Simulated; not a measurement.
The numbers below are computed, except where a source is named.
Species: the rutherfordium ion Rf2+. Configuration: [Rn] 5f14 7s2. Level of theory: scalar-relativistic Kohn-Sham, LDA (Slater exchange, Perdew-Wang correlation), spin-unpolarised, spherical densities, finite nucleus; Fermi nuclear charge, rms radius 5.95 fm (estimated from 0.836 A^(1/3) + 0.57 fm) (a radial shooting solver on a logarithmic mesh with Libxc functionals).

Unscreened Slater integrals over Kohn-Sham orbitals (eV).

\begin{tabular}{lr}
integral & value \\ \hline
F0(7s,7s) & 8.7119 \\
F0(7s,5f) & 11.010 \\
G3(7s,5f) & 0.58362 \\
F0(7s,6p) & 10.508 \\
G1(7s,6p) & 1.2571 \\
F0(7s,6s) & 10.811 \\
G0(7s,6s) & 0.46731 \\
F0(5f,5f) & 26.417 \\
F2(5f,5f) & 13.166 \\
F4(5f,5f) & 8.6386 \\
F6(5f,5f) & 6.3620 \\
F0(5f,6p) & 19.656 \\
F2(5f,6p) & 8.2374 \\
G2(5f,6p) & 4.8335 \\
G4(5f,6p) & 3.6473 \\
F0(5f,6s) & 23.213 \\
G3(5f,6s) & 6.7979 \\
F0(6p,6p) & 16.995 \\
F2(6p,6p) & 9.2978 \\
F0(6p,6s) & 18.743 \\
G1(6p,6s) & 11.235 \\
F0(6s,6s) & 21.481 \\
\end{tabular}

The run behind this took 0.19 s (wall time) on one thread (processor not recorded).
